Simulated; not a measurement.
Isolated molecules relaxed with PBE0-D4/def2-TZVP; ΔE leaves out vibrations. CCSD(T)/CBS is the MP2 limit (def2-TZVPP, def2-QZVPP) plus CCSD(T) − MP2 in def2-TZVPP, frozen cores. DFT in def2-TZVPP. B3LYP here is the variant with VWN-RPA as its local correlation; programs differ in this. HSE06 is defined as in plane-wave codes. One conformer a species, not always the lowest.

Consider the formal exchange of groups at a B–B bond: `BB(C)C` + `O[SiH](F)F` → `B[Si](O)(F)F` + `CBC`.

| level | ΔE (kJ/mol) | difference from CCSD(T)/CBS |
| --- | --- | --- |
| PBE-D4 | 18.6 | 2.8 |
| revPBE-D4 | 17.9 | 2.1 |
| B3LYP-D4 | 16.1 | 0.3 |
| r2SCANh-D4 | 19.9 | 4.1 |
| HSE06-D4 | 17.2 | 1.4 |
| CAM-B3LYP-D4 | 15.3 | -0.5 |
| ωB97X-V | 13.7 | -2.1 |
| B3LYP | 15.7 | -0.1 |
| r2SCAN0 | 18.5 | 2.7 |
| BHLYP | 14.1 | -1.7 |
| MP2/def2-SVP | 15.5 | -0.3 |
| CCSD/def2-SVP | 13.2 | -2.6 |
| CCSD/def2-TZVPP | 14.3 | -1.5 |
| CCSD(T)/def2-TZVPP | 15.2 | -0.6 |
| SCS-MP2/def2-QZVPP | 15.6 | -0.2 |
| CCSD/CBS(def2) | 14.9 | -0.9 |
| CCSD(T)/CBS | 15.8 | 0 |

Largest T1 diagnostic among the species: 0.012.

In def2-TZVPP, CCSD(T) changes the Hartree–Fock value by +5.5 kJ/mol (the triples alone add +0.9 kJ/mol) and MP2 changes it by +7.6 kJ/mol. Leaving LDA and LC-ωPBE aside and taking each functional with its dispersion term where it has one, the values, not all of them listed here, spread over 7.0 kJ/mol, from ωB97X-V to r2SCAN-D4. LDA lies +5.3 kJ/mol from PBE without D4.

CCSD(T)/CBS has its own doubt, a few kJ/mol and more with outer-core shells, so smaller differences from it don't rank the levels.

Wall times of runs on species here (6 to 12 atoms): revPBE-D4/def2-TZVPP single point (4 runs), 1.4 to 2.7 s each; CAM-B3LYP-D4/def2-TZVPP single point (4 runs), 2 to 3.5 s each; r2SCANh-D4/def2-TZVPP single point (4 runs), 2.9 to 5.5 s each; PBE0-D4/def2-TZVP vibrational analysis (4 runs), 49 s to 2.4 min each. They ran on 2 threads of Arm Neoverse V2 (where recorded). Some hosts were shared, so the times are rough. The program was a development build.
